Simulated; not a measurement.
Coulomb parameter of the 5f shell of the berkelium ion Bk+ in the model configuration [Rn] 5f8 6d1 7s1, as a second difference U = [E(n + 0.5) + E(n - 0.5) - 2 E(n)] / (0.5)^2 with all orbitals relaxed. "Bare": the charge of the atom changes with n. "Screened": the 6d shell takes up the change at fixed total charge, which measures U(5f,5f) + U(6d,6d) - 2 U(5f,6d). Method: scalar-relativistic Kohn-Sham, PBEsol, spin-unpolarised, spherical densities, point nucleus; computed with a radial shooting solver on a logarithmic mesh with Libxc functionals.

case                  configuration  E - E(n) (eV)
start              [Rn] 5f8 6d1 7s1          0.000
bare +0.5        [Rn] 5f8.5 6d1 7s1         -5.575
bare -0.5        [Rn] 5f7.5 6d1 7s1          8.674
screened +0.5  [Rn] 5f8.5 6d0.5 7s1         -2.812
screened -0.5  [Rn] 5f7.5 6d1.5 7s1          3.524

U(bare) = 12.394 eV, U(screened by 6d) = 2.844 eV, against the Slater integral F0(5f,5f) = 21.078 eV with frozen orbitals.

Timing: 5 timed runs behind this needed 0.17 to 0.19 s of wall time each (median 0.17 s), on one thread (processor not recorded).
